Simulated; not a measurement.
The gradient vanishes at this geometry of C2H5Si (charge +1) (point group Cs).

```xyz
8

C     -0.8542    -0.7913     0.3657
Si     0.9694     0.2468    -0.0315
C     -1.3317     0.1580    -0.2493
H     -0.7132    -1.7102     0.9232
H      1.6227    -0.8349    -0.8055
H      0.7176     1.4953    -0.7964
H      1.3661     0.4529     1.3813
H     -1.7767     0.9835    -0.7875
```
Charge +1, spin multiplicity 1.

Task: Is this stationary point a minimum or a saddle point for PBE/def2-TZVP, restricted? Give the evidence from the Hessian.

Result: Minimum. Vibrational wavenumbers (cm⁻¹): 141, 248, 348, 533, 546, 606, 741, 766, 821, 850, 877, 889 (the lowest ones). Another start of this set ends 25.1 kcal/mol lower at this level (bonds 1 C–C, 3 C–H, 1 C–Si, 2 H–Si; Cs). The multiplicity was held at 1; other spin states were not compared, and one may lie lower.
